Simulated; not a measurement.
Effect of the nuclear size on neutral roentgenium, [Rn] 5f14 6d10 7s1. Calculated with a radial shooting solver on a logarithmic mesh with Libxc functionals: Dirac Kohn-Sham, PBE, spin-unpolarised, spherical densities, finite nucleus; Fermi nuclear charge, rms radius 6.05 fm. The rms radius is varied about that value; shifts are against it.

| rms radius (fm) | total energy shift (eV) | density at nucleus (e/bohr^3) | 1s1/2 shift (meV) | 2s1/2 shift (meV) | 6s1/2 shift (meV) | 6p1/2 shift (meV) | 7s1/2 shift (meV) | 6d5/2 shift (meV) | 7p1/2 (empty) shift (meV) |
|---|---|---|---|---|---|---|---|---|---|
| 4.8418 | -913 | 3.915e+07 | -327000 | -68900 | -342 | -48.7 | -36.1 | 6.43 | -1.44 |
| 5.8162 | -180 | 3.316e+07 | -64300 | -13500 | -67.1 | -9.63 | -7.09 | 1.27 | -0.286 |
| 6.0522 | 0 | 3.199e+07 | 0.000 | 0.000 | 0.000 | 0.000 | 0.000 | 0.000 | 0.000 |
| 6.3609 | 236 | 3.057e+07 | 84500 | 17800 | 88.1 | 12.7 | 9.30 | -1.66 | 0.377 |
| 7.5531 | 1160 | 2.615e+07 | 415000 | 87000 | 431 | 62.5 | 45.5 | -8.17 | 1.86 |

Slopes of the eigenvalues against <r^2> in GHz/fm^2, as finite differences over the two radii next to the reference (eigenvalue slopes, not the field-shift constants of lines): 1s1/2 5430000, 2s1/2 1140000, 6s1/2 5660, 6p1/2 813, 7s1/2 598, 6d5/2 -107, 7p1/2 (empty) 24.1.

Time and hardware: 5 timed runs behind this took 0.18 s of wall time each, on one thread (processor not recorded).
